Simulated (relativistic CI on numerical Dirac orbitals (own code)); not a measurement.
## Forbidden lines of Lr XCVIII

Method of calculation: Dirac-Coulomb-Breit CI, orbitals from a KLI potential per configuration, QED by a radiative potential, unscaled Slater integrals (own radial code, finite nucleus).

CI space (outside the closed core 1s2): 2s2 2p2, 2s 2p3, 2p4, 2s2 2p 3s, 2s2 2p 3p, 2s2 2p 3d, 2p3 3s, 2p3 3p, 2p3 3d, 2s 2p2 3s, 2s 2p2 3p, 2s 2p2 3d, 2s2 2p 4s, 2s2 2p 4p, 2s2 2p 4d, 2s2 2p 4f, 2s2 3s2, 2s2 3s 3p, 2s2 3s 3d, 2s2 2p 5s, 2s2 3p2, 2s2 2p 5p, 2s2 2p 5d, 2s2 2p 5f, 2s2 2p 5g, 2s2 3p 3d, 2s 2p2 4s, 2s 2p 3s2, 2s2 3d2, 2s 2p2 4p, 2s 2p2 4d, 2s 2p2 4f, 2s 2p 3s 3p, 2s 2p 3s 3d, 2s 2p 3p2, 2s 2p 3p 3d. Levels of other configurations are missing.

```tsv
λ vac (Å)	Lower	Upper	Type	A (s⁻¹)	gf	Branching (%)
0.3715	2s2 2p2 1D_2 [3]	2s2 2p 4f 3G_4 [236]	E2	3.66e+13	6.81e-03	2.6
0.3731	2s2 2p2 3P_0 [1]	2s2 2p 4f 3F_2 [80]	E2	4.44e+13	4.63e-03	3.2
0.4252	2s2 2p2 1D_2 [3]	2s2 2p 5f 3G_4 [173]	E2	3.27e+13	7.97e-03	4.6
0.4519	2s2 2p2 3P_1 [2]	2s 2p2 3d 3D_3 [147]	E2	6.77e+13	1.45e-02	3.8
0.4521	2s2 2p2 1D_2 [3]	2s 2p2 3d 3F_4 [146]	E2	7.26e+13	2.00e-02	2.8
0.4525	2s 2p3 3P°_2 [4]	2p3 3d 3F°_4 [157]	E2	1.08e+14	2.98e-02	23.5
0.4538	2s2 2p2 1D_2 [3]	2s 2p2 3d 1D_2 [140]	E2	1.18e+14	1.82e-02	2.2
0.4541	2s2 2p2 3P_0 [1]	2s 2p2 3d 3D_2 [39]	E2	1.37e+14	2.12e-02	2.2
0.4599	2s 2p3 3P°_2 [4]	2p3 3d 3D°_1 [155]	E2	9.83e+13	9.35e-03	4.4
0.4600	2s 2p3 3P°_2 [4]	2p3 3d 3F°_3 [154]	E2	4.64e+13	1.03e-02	5.5
0.4602	2s 2p3 3P°_2 [4]	2p3 3d 3D°_2 [153]	E2	7.33e+13	1.16e-02	5.9
0.4622	2s2 2p2 1D_2 [3]	2s 2p2 3d 3G_4 [113]	E2	7.90e+13	2.28e-02	20.6
0.4624	2s2 2p2 3P_0 [1]	2s 2p2 3d 3D_2 [37]	E2	8.03e+13	1.29e-02	6.9
0.4625	2s 2p3 1P°_1 [5]	2p3 3d 3F°_3 [154]	E2	6.15e+13	1.38e-02	7.3
0.4625	2s2 2p2 3P_1 [2]	2s 2p2 3d 5F_3 [111]	E2	5.54e+13	1.24e-02	2.6
0.4717	2s2 2p2 3P_2 [6]	2s2 2p 4f 3F_4 [242]	E2	7.27e+13	2.18e-02	5.5
0.4728	2s2 2p2 3P_1 [2]	2s2 2p 4f 3D_3 [82]	E2	4.50e+13	1.06e-02	3.4
0.4731	2s2 2p2 1D_2 [3]	2s2 2p 4f 3G_4 [81]	E2	5.04e+13	1.52e-02	3.9
0.4735	2s 2p3 3P°_2 [4]	2s 2p2 4f 3F°_4 [103]	E2	3.13e+13	9.47e-03	2.7
0.4737	2s 2p3 3P°_2 [4]	2s 2p2 3p 3F°_4 [101]	E2	3.09e+13	9.37e-03	13.4
```

Terms are leading LS components. Brackets give the number of a level in order of energy, since labels repeat. The list gives strong lines, with weight on those to low levels, among the lowest 338 of 791 levels, so that lines to higher ones, which can be the strongest, are missing. Levels whose partners in the same complex of configurations lie outside the list can be far off, and so can their lines. Rates are taken at the computed energies, electric ones in the length gauge.

At this charge energies of transitions that change n are usually good to better than 1 %, and those within a shell (Δn = 0) to a few per cent.

LS names give the leading component of a level, which can be under half, so a name can repeat, a term be missing and a line seem to break the LS rules.

The calculation behind this needed 4.5 s (wall time) on one thread (processor not recorded).
